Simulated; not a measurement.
The gradient vanishes at this geometry of Sb2Cl2 (point group D∞h).

```xyz
4

Sb     0.0000     0.0000    -1.2916
Sb     0.0000     0.0000     1.2916
Cl     0.0000     0.0000    -3.6613
Cl     0.0000     0.0000     3.6613
```
Charge 0, spin multiplicity 1.

Minimum or saddle, according to PBE0-D3(BJ)/def2-TZVP with def2 ECPs, restricted?

Saddle of order 2, 60i, 60i cm⁻¹. Vibrational wavenumbers (cm⁻¹): 60i, 60i, 125, 125, 195, 331 (the lowest ones). The lowest imaginary mode moves mainly Cl4, Cl3. Stepping along it and relaxing lowers the energy by 32.8 kcal/mol: the network is kept, and the end is a cis-bent chain Cl–Sb–Sb–Cl, SMILES [Cl]/[Sb]=[Sb]\[Cl] (that point against this one: Sb–Sb 2.65 against 2.58 Å; sorted bond angles differing by up to 78°), and the point group is then C2v (minimum). The finite-difference Hessian keeps the D3 coordination weights fixed. Another start of this set ends 2.90 kcal/mol lower than the final point (a trans-bent chain Cl–Sb–Sb–Cl; that end against this one: another conformation, Cl–Sb–Sb–Cl torsions 180° against 0°; C2h). Spin–orbit coupling is left out, which matters for heavy atoms. At the end point: The multiplicity was held at 1; other spin states were not compared, and one may lie lower.
